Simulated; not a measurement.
`C=N[SiH2]Cl` + `O[SiH3]` → `C=N[SiH2]O[SiH3]` + HCl at 400 K and 1 bar (ligand exchange at the Si–Cl bond).

Gas-phase electronic energies from the program, PBE0-D4/def2-TZVP geometries. CCSD(T)/CBS is the MP2 limit (def2-TZVPP, def2-QZVPP) plus CCSD(T) − MP2 in def2-TZVPP, frozen cores. This one scheme is used for every species. One conformer a species, not always the lowest.

| species | CCSD(T)/CBS energy (Eh) | H − E (kJ/mol) | S (J/(mol·K)) |
| --- | --- | --- | --- |
| `C=N[SiH2]Cl` | -844.05696 | 156.8 | 339.3 |
| `O[SiH3]` | -366.69042 | 120.0 | 276.4 |
| `C=N[SiH2]O[SiH3]` | -750.37116 | 242.7 | 424.6 |
| HCl | -460.38127 | 29.6 | 195.4 |

H − E and S are ideal-gas, rigid-rotor, harmonic terms from PBE0-D4/def2-TZVP, for one conformer and one mirror image of each species. 1 Eh = 2625.50 kJ/mol, R = 8.31446 J/(mol·K).

**Question.** By hand: ΔE, ΔH, ΔS and ΔG.

**Answer.** ΔE = (-750.37116) + (-460.38127) − (-844.05696) − (-366.69042) = -0.00505 Eh = -13.3 kJ/mol. Δ(H − E) = 242.7 + 29.6 − 156.8 − 120.0 = -4.5, so ΔH = -17.8 kJ/mol. ΔS = 424.6 + 195.4 − 339.3 − 276.4 = 4.3 J/(mol·K). ΔG = -17.8 − 400 × (4.3)/1000 = -19.5 kJ/mol.

**Question.** By hand: the equilibrium constant, and the temperature at which ΔG would vanish if ΔH and ΔS stayed fixed.

**Answer.** log₁₀ K = −ΔG/(RT ln 10) = 2.5. ΔH and −TΔS have one sign here, so there is no such temperature. One of them is within its doubt of zero, so this could turn.

The number of gas molecules stays the same, so ΔS is small and ΔH decides. A doubt of 5 kJ/mol in ΔE shifts log₁₀ K by 0.7 here. Other conformers and mirror images would add mixing entropy, several J/(mol·K) or more a flexible species. Modes under 60 cm⁻¹, often nearly free rotors, make the harmonic entropy too high. These are equilibria of isolated gas molecules and say nothing of rates. Largest T1 diagnostic: 0.013 (customary marks: 0.02 for closed shells, 0.045 for open ones).

Wall times of runs on species here (2 to 12 atoms): CCSD(T)/def2-QZVPP single point, 0.95 s on 2 threads; PBE0-D4/def2-TZVPP single point (4 runs), 0.2 to 3.7 s each on 2 to 4 threads; MP2/def2-QZVPP single point (3 runs), 4.3 to 30 s each on 2 to 4 threads; PBE0-D4/def2-TZVP relaxation (4 runs), 0.65 s to 3.2 min each on 2 to 4 threads; CCSD(T)/def2-TZVPP single point (4 runs), 0.25 s to 3.6 min each on 2 to 4 threads; PBE0-D4/def2-TZVP vibrational analysis (4 runs), 1.5 s to 2 min each on 2 to 4 threads. The processor was Arm Neoverse V1 (where recorded). Some hosts were shared, and the program was a development build.
